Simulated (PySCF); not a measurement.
PySCF was given this input:
```python
from pyscf import gto, scf, dft, solvent

mol = gto.M(
    atom='''
O    -0.00407297    0.07202035    1.17779240
C     0.01523432    1.11149462    0.36439717
C    -0.01720427   -1.02440881    0.38574577
C     0.01590251    0.77672463   -0.94435828
C    -0.00581900   -0.65162965   -0.92354072
H    -0.03380726   -1.98146239    0.86699691
H     0.02937772    1.41963845   -1.79726451
H    -0.01166803   -1.28742368   -1.78553519
''',
    basis='6-31g*',
    spin=1,
    verbose=4,
)

mf = dft.UKS(mol)
mf.xc = 'pbe'
mf = mf.PCM()
mf.with_solvent.method = 'IEF-PCM'
mf.with_solvent.eps = 8.93
mf.kernel()
```

Task: Estimate the dipole moment that PBE/6-31G*, IEF-PCM(dichloromethane) run with PySCF returns for this input.

Result: 1.51 D

Task: What is the computed Mulliken (on the basis functions themselves) charges in atom order (PBE/6-31G*, IEF-PCM(dichloromethane))?

Result: O1 -0.32, C2 0.17, C3 0.02, C4 -0.23, C5 -0.20, H6 0.20, H7 0.18, H8 0.18

Task: What nuclear repulsion energy does PBE/6-31G*, IEF-PCM(dichloromethane) give?

Result: 153.5274 Eh

Task: What is the computed total energy (PBE/6-31G*, IEF-PCM(dichloromethane))?

Result: -229.0465 Eh

Task: Give the <S^2> at the level PBE/6-31G*, IEF-PCM(dichloromethane).

Result: 0.758

Task: Predict the number of basis functions from PBE/6-31G*, IEF-PCM(dichloromethane).

Result: 76

These values belong to the state on which the SCF converged, which isn't shown to be the lowest.

Task: Roughly what does it cost on one core?

Result: about 22 core-seconds (a rough figure).
